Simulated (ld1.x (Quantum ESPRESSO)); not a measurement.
**Fr (Z = 87): what ld1.x (Quantum ESPRESSO) 7.5 does with a changed input**

Command:

```bash
ld1.x < Fr.in > Fr.out
```

Input:

```
&input
   title='Fr', zed=87., rel=1, dft='PBE', iswitch=3,
   config='[Rn] 6d0 7s0.5 7p0',
   nld=3, rlderiv=3.75, eminld=-4.0, emaxld=5.0, deld=0.02
 /
 &inputp
   pseudotype=3, tm=.true., lloc=-1, rcloc=2.60,
   nlcc=.true., rcore=0.65,
   file_pseudopw='Fr.UPF', file_wfcaegen='ae.wfc', file_wfcncgen='nc.wfc', file_beta='beta', file_chi='chi', file_wfcusgen='us.wfc'
 /
6
6S  1  0   2.00   0.00  2.60  3.45  0.0
9S  2  0   0.50   0.00  2.60  3.45  0.0
6P  2  1   6.00   0.00  2.90  3.25  0.0
7P  3  1   0.00   0.00  2.90  3.25  0.0
6D  3  2   0.00   0.00  0.90  1.15  0.0
6D  3  2   0.00   1.00  0.90  1.15  0.0
 &test
   configts(1)='6s2 6p6 6d0 7s0.5 7p0'
 /
```

Output:

```
Program LD1 v.7.5

 %%%%%%%%%%%%%%%%%%%%%%%%%%%%%%%%%%%%%%%%%%%%%%%%%%%%%%%%%%%%%%%%%%%%%%%%%%%%%%
     Error in routine ld1_setup (2):
     no all electron for this ps
 %%%%%%%%%%%%%%%%%%%%%%%%%%%%%%%%%%%%%%%%%%%%%%%%%%%%%%%%%%%%%%%%%%%%%%%%%%%%%%

     stopping ...
```

This input was made by a single change from one that runs to its end. What was changed?

The change: label 7S replaced by a shell that config does not hold. The program refuses the input: "ld1_setup: no all electron for this ps".
